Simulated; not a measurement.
## Reading a saddle point

A first-order saddle point of ZnH3OF, closed shell, PBE0-D4/def2-TZVP, with one imaginary mode of 973i cm⁻¹:

Zn1  (0.026, -0.130, -0.083)
H2  (-0.313, 1.186, 1.044)
O3  (0.201, -1.860, -0.443)
H4  (-0.131, 1.634, 0.193)
F5  (0.161, 1.615, -1.014)
H6  (0.056, -2.445, 0.302)
(Å)

Basis: def2-TZVPP and def2-QZVPP; cores frozen in the correlated methods. The 3s and 3p shells of Cu and Zn are frozen; filled d shells are correlated. Extrapolation: Hartree–Fock as exp(−7.88 √X), correlation as X^−2.97.

Q: Which contacts change along the imaginary mode, and what lies on either side? (A judgement: the text doesn't fix the answer.)

A: By the calculation: The step is ZnH₂O ([OH][ZnH]) + HF → ZnHOF ([OH][Zn][F]) + H₂, with the molecules in contact on both sides. Shortening one way: Zn1–F5, H2–H4; lengthening the same way: Zn1–H2, H4–F5.
```
  pair  one side (Å)  saddle (Å)  other side (Å)
Zn1–F5          2.51        1.98            1.74
 H2–H4          2.53        0.98            0.75
Zn1–H2          1.53        1.77            2.79
 H4–F5          0.92        1.24            2.63
```

Q: Which side is lower, and how far does the saddle lie above each? (Judge from chemistry; the value comes from the calculation.)

A: Computed: The side with Zn1–F5, H2–H4 short is lower by 34.2 kJ/mol; the saddle lies 104.4 kJ/mol above it and 70.2 kJ/mol above the other (CCSD(T) at an estimated basis limit (MP2 extrapolated from triple and quadruple zeta, plus CCSD(T) − MP2 in triple zeta); electronic energies).

No T1 diagnostic of these runs exceeds 0.018.

Labels in which every atom is bracketed show which atoms are joined, not bond orders.

For scale, one of the runs: CCSD(T)/def2-TZVPP, 168 basis functions, launched by `dft run in.yaml --threads 4 --pin off --events-out ev --progress --plain --max-ram 9574MiB`. Hardware: 4 CPU threads of an Arm Neoverse V1, shared host. Wall time 31 s; peak host memory 1.4 GiB.
